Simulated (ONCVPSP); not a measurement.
**How hard is this thulium (Tm) ONCV potential?**

Tm, optimised norm-conserving Vanderbilt (ONCV), made with ONCVPSP 4.0.1 (PBE, scalar-relativistic). Core [Kr] 4d10 5s2, reference 4f13 5p6 6s2. Waves: 6s: rc 3.15 bohr, ncon 4, nbas 7, qcut 1.8 1/bohr, 2 projectors, debl 2.6 Ha; 5p: rc 1.35 bohr, ncon 3, nbas 7, qcut 5 1/bohr, 2 projectors, debl 2.4 Ha; d scattering state at 0.03 Ha: rc 2.70 bohr, ncon 5, nbas 9, qcut 4.2 1/bohr, 2 projectors, debl 2.1 Ha; 4f: rc 1.15 bohr, ncon 3, nbas 7, qcut 15.5 1/bohr, 3 projectors, debl 2.3 Ha. Local part: polynomial inside 1.05 bohr (lpopt 5, dvloc0 3 Ha). Core correction: Teter function, fcfact 4, rcfact 1.65.

In the d channel the program set the typed energies aside and used 0.050, 2.150 Ha.

Task: For each optimised wave give the share of its norm inside rc, the residual kinetic energy above qcut (Ha) and the cutoffs (Ha) for errors of 10, 1, 0.1 and 0.01 mHa per electron.

Result:

```csv
wave,norm inside rc,residual KE,10 mHa,1 mHa,0.1 mHa,0.01 mHa
6s,0.313,2.5e-03,1.0,2.6,9.7,12.0
s projector 2,0.184,4.4e-01,10.2,15.4,17.9,21.3
5p,0.454,8.4e-03,11.5,75.7,122.2,not reached
p projector 2,0.063,4.0e-03,6.7,19.3,80.1,165.5
d projector 1,0.088,6.5e-05,4.0,6.5,8.7,24.0
d projector 2,0.174,4.3e-03,8.0,11.1,37.3,48.9
4f,0.823,5.5e-05,88.5,100.5,113.0,not reached
f projector 2,0.044,2.3e-06,78.8,94.2,105.3,114.7
f projector 3,0.093,1.7e-05,89.0,102.8,113.3,126.0
```

The occupied waves need 101 Ha and 122 Ha for 1 and 0.1 mHa. Note: ghosts flagged at negative energy: s at -154.6 eV; GHOST(+) flagged for s at 60.1 eV, d at 160.7 eV. A true bound ghost makes a file unfit for plane-wave use. Tests left out (the all-electron energies of this program are off by 10 to 40 meV for near-neutral 4f atoms).

Time and hardware: the ONCVPSP run behind this took 4.7 s of wall time on one thread (processor not recorded).
